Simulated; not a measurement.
The same path of AsH3 + CH5BO (12 atoms, charge 0, multiplicity 1) was run twice with different band settings. Lost on the way: H6–As7. Made: B1–As7, O2–H6.

The calculation used RKS PBE/def2-SVP.

Relaxed end points:

```xyz
12
Properties=species:S:1:pos:R:3
B -0.371 -0.026 1.457
O 0.200 -1.071 0.823
C -0.411 -1.736 -0.274
H -1.477 0.377 1.120
H 0.263 0.463 2.374
H 0.767 2.402 0.251
As 1.113 2.466 -1.248
H -1.416 -1.319 -0.500
H -0.504 -2.816 -0.038
H 0.237 -1.630 -1.169
H 1.821 1.099 -1.176
H -0.222 1.792 -1.621
```

```xyz
12
Properties=species:S:1:pos:R:3
B -0.300 0.834 0.930
O 0.339 -0.658 0.614
C -0.386 -1.512 -0.304
H -1.511 0.661 0.921
H 0.177 1.129 2.016
H 1.223 -0.453 0.237
As 0.350 2.171 -0.536
H -1.348 -1.743 0.183
H 0.195 -2.440 -0.460
H -0.566 -0.987 -1.264
H 1.822 1.675 -0.551
H 0.003 1.323 -1.784
```

Common settings: spring 5.0 eV/Å²; optimiser quadratic models (default); start path through a guess of the saddle point; force threshold 0.05 eV/Å; iteration limit 60; end points relaxed.

| run | movable images | climbing image |
| --- | --- | --- |
| 1 | 5 | yes |
| 2 | 2 | no |

Task: What does each run give, and how far can it be trusted?

Result: Run 1: converged after 20 iterations, highest image 1.314 eV above the first end. A vibrational analysis at the climbing image gives one clearly imaginary mode, 1029i cm⁻¹: a first-order saddle point.
Run 2: converged after 18 iterations, highest image 0.649 eV above the first end. No image climbed, so the highest image needn't sit at the top of the path. A band with more images between the same ends climbed to 1.31 eV, so this one has probably stepped over the top. So few images can step over the top or miss a turn of the path.
The orbitals stay closed-shell, which can raise the energy where a bond breaks towards radicals; this wasn't checked here.

Wall times: PBE/def2-SVP relaxation (2 runs, 12 atoms), 39 to 67 s each; PBE/def2-SVP vibrational analysis, 98 s; PBE/def2-SVP path search (2 runs, 12 atoms), 86 s to 4 min each. They ran on 2 threads of Arm Neoverse V1. Launch command: `dft run input.yaml --threads 2 --pin off --max-ram 3072MiB --backend cpu --events-out ev --progress --plain --runs-dir out`. Each time covers all that its run computed. The hosts were shared with other jobs. The program was a development build.
